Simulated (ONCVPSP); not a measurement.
lawrencium (Lr), ONCV: configuration errors across variants

- Element: lawrencium (Lr)
- Generator: ONCVPSP 4.0.1
- Type: optimised norm-conserving Vanderbilt (ONCV)
- Functional: revPBE
- Relativity: non-relativistic
- Frozen core: [Xe] 4f14 5d10
- Valence charge: 25
- Reference configuration: 5f14 6s2 6p6 6d0.5 7s1.5 7p1
- Partial waves: 6s+7s: rc 2.55 bohr, ncon 4, nbas 7, qcut 4.8 1/bohr, 3 projectors, debl 2.8 Ha; 6p+7p: rc 2.45 bohr, ncon 5, nbas 8, qcut 4.7 1/bohr, 3 projectors, debl 2.7 Ha; 6d: rc 3.30 bohr, ncon 4, nbas 8, qcut 4.2 1/bohr, 2 projectors, debl 2.6 Ha; 5f: rc 1.10 bohr, ncon 4, nbas 9, qcut 14 1/bohr, 2 projectors, debl 4 Ha
- Local potential: polynomial inside 1.05 bohr (lpopt 5, dvloc0 0 Ha)
- Core correction: Teter function, fcfact 3.5, rcfact 1.05

All-electron excitation energies from the reference (eV): (1) 5f14 6s2 6p6 6d0 7s2 7p1 0.149; (2) 5f14 6s2 6p6 6d0 7s2 7p0 4.470; (3) 5f14 6s2 6p6 6d0 7s1 7p0 16.785; (4) 5f14 6s2 6p6 6d1 7s1 7p0 3.763.

A true bound ghost makes a file unfit for plane-wave use even where its test errors are small: the radial tests pick states by their node count and pass the ghost by.

Errors AE − PS in meV (a dash: test not solved or not reliable):

```csv
change,(1),(2),(3),(4),bound ghosts,GHOST(+) flags above zero
base,+1.8,+1.3,+4.7,+1.8,"s, d","s, p"
s: rc 1.82,+2.8,+2.9,+4.7,+2.3,"s, d","s, p"
s: rc 2.04,+2.5,+2.5,+4.6,+2.1,"s, d","s, p"
s: rc 2.2,+2.2,+2.1,+4.6,+2.0,"s, d","s, p"
s: rc 2.58,+1.8,+1.2,+4.7,+1.7,"s, d","s, p"
s: rc 2.84,+1.5,+0.7,+4.9,+1.7,"s, d",p
s: rc 3.1,+1.3,+0.3,+5.0,+1.7,"s, d",p
s: rc 3.28,+1.4,+0.2,+5.3,+1.7,"s, d",p
s: rc 3.56,+1.7,+0.5,+5.7,+2.1,"s, d",p
s: rc 3.66,+1.7,+0.4,+5.7,+2.1,"s, d",p
```

Question: Give the same row for: s: rc 2.38.

Answer: +2.0, +1.7, +4.6, +1.9; bound ghosts: s, d; GHOST(+) flags above zero: s, p.

Time and hardware: 11 timed runs behind this took 6 to 6.9 s of wall time each (median 6.5 s), on one thread (processor not recorded).
